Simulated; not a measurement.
Question: These are the eigenvalues of the occupied orbitals of an atom or ion with whole-number occupations (eV). Method: non-relativistic Kohn-Sham, TPSS, spin-polarised, spherical densities, point nucleus; meta-GGA in the generalised Kohn-Sham scheme; computed with a radial shooting solver on a logarithmic mesh with Libxc functionals.

orbital  eigenvalue
1s down   -99668.02
1s up     -99667.99
2s up     -18408.58
2s down   -18408.15
2p up     -17845.31
2p down   -17845.05
3s up     -5657.658
3s down   -5644.938
3p up     -5386.062
3p down   -5374.534
3d up     -4881.943
3d down   -4873.565
4s up     -2339.452
4s down   -2326.818
4p up     -2214.000
4p down   -2200.986
4d up     -1984.231
4d down   -1970.068
4f up     -1679.418

Which element is it, and in what charge state? The configuration may be excited. Open shells, if any, are filled with parallel spins first.

Answer: Z = 91, protactinium, charge +38: Pa38+ in [Kr] 4d10 4f7. The list shows which subshells hold electrons but not how many an open one holds; the 1s level, -3662.7 hartree, gives Z - s = 85.6 by -(Z - s)^2/2, which with screening narrows Z to a few neighbours, and the depths of the outer levels then fix element, charge and occupations together.

Time and hardware: the calculation behind this took 0.22 s on one thread (processor not recorded).
